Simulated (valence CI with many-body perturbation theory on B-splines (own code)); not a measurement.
E1 line list for Po III

Calculated by relativistic CI+MBPT: four valence electrons over a frozen Dirac-Fock core [Xe] 4f14 5d10, a basis of 11 s, 11 p, 9 d, 7 f, 5 g, 2 h, 1 i functions for each j, with the one-electron correlation potential Σ1, the two-electron term Σ2, the three-electron term Σ3, Breit, model QED; selected CI, second order for the rest, scaled by the run's own slope (own B-spline code, finite nucleus).

No measured levels were compared; by estimate levels hold to about 250 cm⁻¹ or 0.2 % of their energy and the worst to 1 %, as in measured heavy ions of charge 2 to 7. Core correlation moves these levels by up to 10000 cm⁻¹, and in measured spectra 5 to 20 % of such shifts remained as error; rates that hang on mixing are uncertain with them. Among the levels kept, up to 280 cm⁻¹ of a level comes from second order outside the variational space, and about a tenth of that is noise between levels of different J, which matters for small intervals.

Lines 51 to 100 of 277 in falling wavelength, among levels below 183117 cm⁻¹, chosen from the strongest by gf and those to the six lowest levels. Wavelengths and rates use the calculated energies, so an error of 200 cm⁻¹ moves a line at 584.4 nm by 1.2 % and its rate by three times that or more. Electric multipoles are in the length gauge, E1 and E2 with the static RPA response of the core. Weak lines are less certain than strong ones. Lines between different terms over intervals too small for the method are left out, as are lines whose strength nearly cancels. Where a level lies close to another of its J and parity, the split of strength between their lines is uncertain. The highest levels of a list are the least certain.

Levels are named by their leading jj configuration (3d3/2^4 stands for four electrons in 3d with j = 3/2), which in mixed levels can hold well under half, so a name can repeat and another be missing. Letters in brackets count levels of one name in rising energy.

```
λ vac (nm)                   Upper                       Lower   A (s⁻¹)  log gf  Branch %
     584.4  (5f5/2 6s^2 6p3/2) J=4      (6s^2 6p1/2 7d5/2) J=3  3.43e+07    0.20      10.5
     546.6  (5f7/2 6s^2 6p3/2) J=2      (6s^2 6p1/2 7d3/2) J=1  1.75e+07   -0.41       3.5
     542.6  (6s^2 6p1/2 7p1/2) J=1      (6s^2 6p1/2 6d3/2) J=2  6.36e+07   -0.07      33.6
     540.7  (6s^2 6p3/2 7p3/2) J=3      (6s^2 6p3/2 6d3/2) J=3  9.49e+06   -0.54       2.4
     487.2  (6s^2 6p1/2 7p1/2) J=1     (6s^2 6p1/2 7s) J=1 [b]  2.31e+07   -0.61      12.2
     475.1  (6s^2 6p1/2 7p3/2) J=2      (6s^2 6p1/2 6d5/2) J=3  8.09e+07    0.14      22.7
     462.4  (6s^2 6p1/2 7p1/2) J=1         (6s^2 6p1/2 7s) J=0  3.82e+07   -0.43      20.2
     460.1  (6s^2 6p1/2 7p1/2) J=1     (6s^2 6p1/2 7s) J=1 [a]  6.36e+07   -0.22      33.6
     459.9  (6s^2 6p1/2 6f5/2) J=2      (6s^2 6p3/2 6d5/2) J=1  8.82e+06   -0.85       3.8
     454.9  (6s^2 6p3/2 7p1/2) J=1         (6s^2 6p3/2 7s) J=1  3.43e+07   -0.50      14.0
     454.6  (6s^2 6p3/2 7p3/2) J=0  (6s 6p1/2 6p3/2^2) J=1 [b]  6.74e+07   -0.68      28.6
     441.6  (6s^2 6p3/2 7p3/2) J=1      (6s^2 6p3/2 6d5/2) J=2  6.52e+07   -0.24      17.2
     440.7  (6s^2 6p3/2 7p1/2) J=2         (6s^2 6p3/2 7s) J=1  3.98e+07   -0.24      17.9
     437.9  (6s^2 6p3/2 7p1/2) J=2      (6s^2 6p3/2 6d3/2) J=2  4.70e+07   -0.17      21.1
     429.5     (6s^2 6p1/2 8s) J=0      (6s^2 6p1/2 7p3/2) J=1  2.28e+08   -0.20      16.4
     426.8     (6s^2 6p1/2 8s) J=1      (6s^2 6p1/2 7p3/2) J=2  1.78e+08    0.16      10.4
     426.8  (6s^2 6p3/2 7p3/2) J=3      (6s^2 6p3/2 6d5/2) J=4  1.09e+08    0.32      27.7
     425.1  (6s^2 6p3/2 7p1/2) J=1  (6s 6p1/2 6p3/2^2) J=1 [a]  5.64e+07   -0.34      23.0
     423.8  (6s^2 6p3/2 7p1/2) J=1         (6s^2 6p3/2 7s) J=2  1.15e+08   -0.03      46.9
     421.9     (6s^2 6p1/2 8s) J=1      (6s^2 6p1/2 7p3/2) J=1  4.07e+07   -0.49       2.4
     414.9  (6s^2 6p1/2 7p3/2) J=1      (6s^2 6p1/2 6d5/2) J=2  8.06e+07   -0.20      21.0
     414.4  (6s^2 6p3/2 7p3/2) J=2      (6s^2 6p3/2 6d5/2) J=2  1.84e+07   -0.62       4.9
     411.3  (6s^2 6p3/2 7p1/2) J=2         (6s^2 6p3/2 7s) J=2  6.32e+07   -0.10      28.4
     408.9  (6s^2 6p1/2 7p1/2) J=0     (6s^2 6p1/2 7s) J=1 [b]  2.24e+08   -0.25      95.3
     386.7  (6s^2 6p1/2 7p3/2) J=2      (6s^2 6p1/2 6d3/2) J=2  1.48e+07   -0.78       4.1
     381.3  (6s^2 6p1/2 6f7/2) J=4      (6s^2 6p3/2 6d5/2) J=3  2.98e+07   -0.23      17.1
     377.4  (5f7/2 6s^2 6p3/2) J=4      (6s^2 6p3/2 6d5/2) J=3  3.20e+07   -0.21       6.0
     376.1  (5f7/2 6s^2 6p1/2) J=4      (6s 6p1/2 6p3/2^2) J=3  2.52e+07   -0.32       5.2
     371.4     (6s^2 6p1/2 8s) J=1      (6s^2 6p1/2 7p1/2) J=0  3.20e+07   -0.70       1.9
     370.2  (5f7/2 6s^2 6p1/2) J=3  (6s 6p1/2 6p3/2^2) J=2 [a]  6.35e+07   -0.04      12.0
     368.8  (6s^2 6p1/2 7d3/2) J=2      (6s^2 6p1/2 7p3/2) J=2  4.68e+07   -0.32       4.0
     368.7  (6s^2 6p3/2 7p3/2) J=3      (6s^2 6p3/2 6d3/2) J=2  2.14e+07   -0.51       5.5
     363.4  (6s^2 6p3/2 7p3/2) J=1         (6s^2 6p3/2 7s) J=1  1.59e+08   -0.03      42.0
     361.5  (6s^2 6p3/2 7p3/2) J=1      (6s^2 6p3/2 6d3/2) J=2  6.21e+07   -0.44      16.4
     361.3  (6s^2 6p1/2 7p3/2) J=1     (6s^2 6p1/2 7s) J=1 [b]  2.64e+07   -0.81       6.9
     360.7  (6s^2 6p1/2 6f5/2) J=3  (6s 6p1/2 6p3/2^2) J=2 [b]  2.38e+07   -0.49      13.8
     360.3  (5f7/2 6s^2 6p3/2) J=2      (6s^2 6p3/2 6d5/2) J=1  8.38e+07   -0.09      16.6
     357.7  (6s^2 6p1/2 7p3/2) J=2     (6s^2 6p1/2 7s) J=1 [b]  1.63e+08    0.19      45.8
     356.9  (6s^2 6p1/2 6f7/2) J=3  (6s 6p1/2 6p3/2^2) J=2 [b]  3.40e+07   -0.34       9.6
     350.1  (5f7/2 6s^2 6p3/2) J=3      (6s^2 6p3/2 6d5/2) J=3  2.22e+07   -0.54       4.7
     349.7  (6s^2 6p3/2 7p3/2) J=3         (6s^2 6p3/2 7s) J=2  2.18e+08    0.45      55.5
     347.4  (6s^2 6p1/2 7p3/2) J=1         (6s^2 6p1/2 7s) J=0  1.78e+08   -0.02      46.2
     346.2  (6s^2 6p1/2 7p3/2) J=1     (6s^2 6p1/2 7s) J=1 [a]  6.49e+07   -0.46      16.9
     345.7  (5g7/2 6s^2 6p1/2) J=3      (5f5/2 6s^2 6p1/2) J=2  3.16e+08    0.60      87.4
     345.1  (6s^2 6p1/2 7d5/2) J=2      (6s^2 6p1/2 7p3/2) J=2  2.81e+07   -0.60       1.5
     344.7  (6s^2 6p3/2 7p3/2) J=2         (6s^2 6p3/2 7s) J=1  8.85e+07   -0.10      23.4
     343.2  (6s^2 6p3/2 7p3/2) J=1         (6s^2 6p3/2 7s) J=2  5.63e+07   -0.53      14.9
     342.9  (6s^2 6p1/2 7p3/2) J=2     (6s^2 6p1/2 7s) J=1 [a]  8.83e+07   -0.11      24.8
     341.9  (6s^2 6p1/2 7d5/2) J=2      (6s^2 6p1/2 7p3/2) J=1  3.31e+08    0.46      18.1
     341.0  (6s^2 6p1/2 7d5/2) J=3      (6s^2 6p1/2 7p3/2) J=2  3.85e+08    0.67      22.7
```

The calculation behind this took 8.6 min on one thread of Intel Xeon at 2.3 GHz. The host was shared with other jobs, which can slow a run.
